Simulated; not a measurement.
# Nudged elastic band run: AlB$_{2}$H$_{5}$O

input.yaml

```yaml
crystal:
  periodic: [false, false, false]
  atoms:
    - { symbol: B, position_ang: [-0.015141, 1.815892, -0.655388] }
    - { symbol: Al, position_ang: [-0.326969, -0.172436, 0.086348] }
    - { symbol: B, position_ang: [1.248683, -1.571512, 0.470199] }
    - { symbol: O, position_ang: [-1.930966, -0.772064, 0.429746] }
    - { symbol: H, position_ang: [0.029767, 2.079561, -1.836272] }
    - { symbol: H, position_ang: [0.185157, 2.764372, 0.070177] }
    - { symbol: H, position_ang: [1.669021, -2.333617, -0.370462] }
    - { symbol: H, position_ang: [1.828896, -1.630771, 1.530471] }
    - { symbol: H, position_ang: [-2.688457, -0.179424, 0.275182] }
basis:
  gaussian: { orbitals: "6-31G*" }
hamiltonian:
  xc: pbe
  dispersion: d4
neb:
  order_check: false
  images: 5
  f_tol: 0.05
  max_iterations: 60
  final_atoms:
    - { symbol: B, position_ang: [-0.01587674, 1.81648496, -0.65678634] }
    - { symbol: Al, position_ang: [-0.3245189, -0.17262841, 0.08482752] }
    - { symbol: B, position_ang: [1.24919543, -1.57359773, 0.46992766] }
    - { symbol: O, position_ang: [-1.92855872, -0.77023453, 0.43041984] }
    - { symbol: H, position_ang: [0.1808271, 2.76506242, 0.0695295] }
    - { symbol: H, position_ang: [0.02764564, 2.0816714, -1.83730336] }
    - { symbol: H, position_ang: [1.67424549, -2.3328194, -0.37096002] }
    - { symbol: H, position_ang: [1.82280178, -1.63691357, 1.53357651] }
    - { symbol: H, position_ang: [-2.68577008, -0.17702414, 0.27676969] }
  initial_path:
    images:
      - { positions_ang: [[-0.015141, 1.815892, -0.655388], [-0.326969, -0.172436, 0.086348], [1.248683, -1.571512, 0.470199], [-1.930966, -0.772064, 0.429746], [0.029767, 2.079561, -1.836272], [0.185157, 2.764372, 0.070177], [1.669021, -2.333617, -0.370462], [1.828896, -1.630771, 1.530471], [-2.688457, -0.179424, 0.275182]] }
      - { positions_ang: [[-0.03341496, 1.86711607, -0.6924127], [-0.18682233, -0.10806457, 0.04345566], [1.24446694, -1.58451882, 0.51013193], [-1.78486831, -0.67475239, 0.31437086], [-0.34723505, 2.23378557, -1.48801751], [0.40925134, 2.74170256, -0.22982679], [1.61052893, -2.39390186, -0.28788055], [1.68058825, -1.71261963, 1.59688933], [-2.59250381, -0.36874593, 0.23329077]] }
      - { positions_ang: [[-0.05168893, 1.91834013, -0.72943739], [-0.04667565, -0.04369314, 0.00056333], [1.24025088, -1.59752565, 0.55006485], [-1.63877062, -0.57744077, 0.19899571], [-0.72423709, 2.38801013, -1.13976302], [0.63334568, 2.71903313, -0.52983057], [1.55203686, -2.45418672, -0.2052991], [1.53228049, -1.79446825, 1.66330766], [-2.49655062, -0.55806786, 0.19139953]] }
      - { positions_ang: [[-0.06996289, 1.9695642, -0.76646209], [0.09347102, 0.02067829, -0.04232901], [1.23603482, -1.61053247, 0.58999778], [-1.49267293, -0.48012916, 0.08362057], [-1.10123914, 2.5422347, -0.79150853], [0.85744002, 2.69636369, -0.82983436], [1.49354479, -2.51447158, -0.12271764], [1.38397274, -1.87631688, 1.72972598], [-2.40059743, -0.74738979, 0.1495083]] }
      - { positions_ang: [[-0.05193418, 1.91853778, -0.72990351], [-0.04585895, -0.04375728, 5.65e-05], [1.24042169, -1.59822089, 0.54997441], [-1.63796819, -0.57683095, 0.19922032], [-0.67388373, 2.61651061, -0.50449585], [0.5808419, 2.49146626, -1.16565736], [1.55377836, -2.45392085, -0.2054651], [1.53024909, -1.79651578, 1.66434282], [-2.49565498, -0.55726791, 0.19192876]] }
      - { positions_ang: [[-0.03390546, 1.86751137, -0.69334492], [-0.18518893, -0.10819284, 0.04244201], [1.24480856, -1.58590931, 0.50995103], [-1.78326346, -0.67353274, 0.31482008], [-0.24652831, 2.69078651, -0.21748318], [0.30424377, 2.28656883, -1.50148036], [1.61401192, -2.39337013, -0.28821256], [1.67652543, -1.71671468, 1.59895967], [-2.59071253, -0.36714602, 0.23434922]] }
      - { positions_ang: [[-0.01587674, 1.81648496, -0.65678634], [-0.3245189, -0.17262841, 0.08482752], [1.24919543, -1.57359773, 0.46992766], [-1.92855872, -0.77023453, 0.43041984], [0.1808271, 2.76506242, 0.0695295], [0.02764564, 2.0816714, -1.83730336], [1.67424549, -2.3328194, -0.37096002], [1.82280178, -1.63691357, 1.53357651], [-2.68577008, -0.17702414, 0.27676969]] }
```

Command:

```bash
$ dft run input.yaml --threads 1 --pin off --max-ram 2048MiB --backend cpu --events-out ev --progress --plain --runs-dir out
```

Output, in part (warnings, iteration lines, the closing report on the highest movable image, with atoms numbered from 0):

```
NEB end point (image 0): max|allowed force component| = 2.291e-3 eV/Å (the criterion of neb.relax_end_points is 1.000e-2)
NEB end point (image 6): max|allowed force component| = 4.117e-3 eV/Å (the criterion of neb.relax_end_points is 1.000e-2)
NEB iter   1: max|band force component| = 1.218e1 eV/Å  barrier→ = 3.2701 eV  barrier← = 3.2701 eV  Δτ_max = 0.1955 Å  (183 SCF iters)
NEB iter   2: max|band force component| = 2.581e0 eV/Å  barrier→ = 0.6512 eV  barrier← = 0.6512 eV  Δτ_max = 0.1964 Å  (158 SCF iters)
NEB iter   3: max|band force component| = 9.942e-1 eV/Å  barrier→ = 0.4019 eV  barrier← = 0.4018 eV  Δτ_max = 0.1216 Å  (151 SCF iters)
NEB iter   4: max|band force component| = 4.549e-1 eV/Å  barrier→ = 0.3488 eV  barrier← = 0.3488 eV  CI = image 3  Δτ_max = 0.1336 Å  (137 SCF iters)
NEB iter   5: max|band force component| = 4.688e-1 eV/Å  barrier→ = 0.3282 eV  barrier← = 0.3282 eV  CI = image 3  Δτ_max = 0.0669 Å  (135 SCF iters)
NEB iter   6: max|band force component| = 4.445e-1 eV/Å  barrier→ = 0.3200 eV  barrier← = 0.3199 eV  CI = image 3  Δτ_max = 0.0672 Å  (134 SCF iters)
NEB iter   7: max|band force component| = 3.584e-1 eV/Å  barrier→ = 0.3132 eV  barrier← = 0.3131 eV  CI = image 3  Δτ_max = 0.0667 Å  (136 SCF iters)
NEB iter   8: max|band force component| = 2.153e-1 eV/Å  barrier→ = 0.3063 eV  barrier← = 0.3063 eV  CI = image 3  Δτ_max = 0.1304 Å  (135 SCF iters)
NEB iter   9: max|band force component| = 3.344e-1 eV/Å  barrier→ = 0.2882 eV  barrier← = 0.2882 eV  CI = image 3  Δτ_max = 0.0665 Å  (139 SCF iters)
NEB iter  10: max|band force component| = 4.550e-1 eV/Å  barrier→ = 0.2678 eV  barrier← = 0.2678 eV  CI = image 3  Δτ_max = 0.0668 Å  (137 SCF iters)
NEB iter  11: max|band force component| = 5.361e-1 eV/Å  barrier→ = 0.2164 eV  barrier← = 0.2164 eV  CI = image 3  Δτ_max = 0.1331 Å  (134 SCF iters)
NEB iter  12: max|band force component| = 5.199e-1 eV/Å  barrier→ = 0.1502 eV  barrier← = 0.1502 eV  CI = image 3  Δτ_max = 0.1988 Å  (133 SCF iters)
NEB iter  13: max|band force component| = 2.464e-1 eV/Å  barrier→ = 0.0897 eV  barrier← = 0.0897 eV  CI = image 3  Δτ_max = 0.1108 Å  (134 SCF iters)
NEB iter  14: max|band force component| = 7.259e-2 eV/Å  barrier→ = 0.0784 eV  barrier← = 0.0784 eV  CI = image 3  Δτ_max = 0.0469 Å  (136 SCF iters)
NEB iter  15: max|band force component| = 9.116e-2 eV/Å  barrier→ = 0.0762 eV  barrier← = 0.0762 eV  CI = image 3  Δτ_max = 0.0235 Å  (125 SCF iters)
NEB iter  16: max|band force component| = 4.962e-2 eV/Å  barrier→ = 0.0751 eV  barrier← = 0.0751 eV  CI = image 3  Δτ_max = 0.0235 Å  (120 SCF iters)
NEB iter  17: max|band force component| = 4.933e-2 eV/Å  barrier→ = 0.0741 eV  barrier← = 0.0741 eV  CI = image 3  Δτ_max = 0.0235 Å  (28 SCF iters)
NEB iter  18: max|band force component| = 4.918e-2 eV/Å  barrier→ = 0.0734 eV  barrier← = 0.0734 eV  CI = image 3  Δτ_max = 0.0235 Å  (27 SCF iters)
NEB iter  19: max|band force component| = 4.908e-2 eV/Å  barrier→ = 0.0728 eV  barrier← = 0.0728 eV  CI = image 3  Δτ_max = 0.0000 Å  (162 SCF iters)
Total energy: -10067.37802083 eV, -369.9693183516 hartree
Atom 0 at    -0.063526     1.845680    -0.611813 Å, force     0.002356    -0.001603    -0.000641 eV/Å
Atom 1 at    -0.288011    -0.212368     0.057236 Å, force     0.003544    -0.000835     0.000878 eV/Å
Atom 2 at     1.285835    -1.558528     0.572123 Å, force     0.010407     0.003545    -0.001200 eV/Å
Atom 3 at    -1.903857    -0.860859     0.198199 Å, force    -0.004044     0.031061    -0.010318 eV/Å
Atom 4 at    -1.010724     2.551551    -0.880625 Å, force    -0.003620     0.000341     0.000687 eV/Å
Atom 5 at     1.012371     2.382313    -0.747374 Å, force    -0.001478     0.001320    -0.000671 eV/Å
Atom 6 at     1.836035    -2.271504    -0.237053 Å, force    -0.003985    -0.004570     0.000756 eV/Å
Atom 7 at     1.758964    -1.627691     1.684388 Å, force    -0.004802    -0.004712     0.002443 eV/Å
Atom 8 at    -2.627096    -0.248593    -0.035081 Å, force     0.001624    -0.024547     0.008068 eV/Å
Dipole moment:    -0.047549     0.278897    -0.093669 e Å
```

It converged. The band force fell under the threshold earlier too, but the program's further tests of the path sent the band on. A vibrational analysis at the climbing image gives one clearly imaginary mode, 140i cm⁻¹: a first-order saddle point.

Final band (atoms are numbered from 1 in the order of the input):

```tsv
image	path coordinate (Å)	energy (kJ/mol)	dihedral H5–B1–Al2–O4 (°)
0	0.00	0.0	-91
1	0.72	1.6	-63
2	1.44	5.2	-32
3	2.16	7.0	0
4	2.87	5.2	32
5	3.59	1.6	63
6	4.31	0.0	91
```

Time of the run: 3 min on 1 thread of Arm Neoverse V1, on a shared host, peak memory 0.13 GiB.
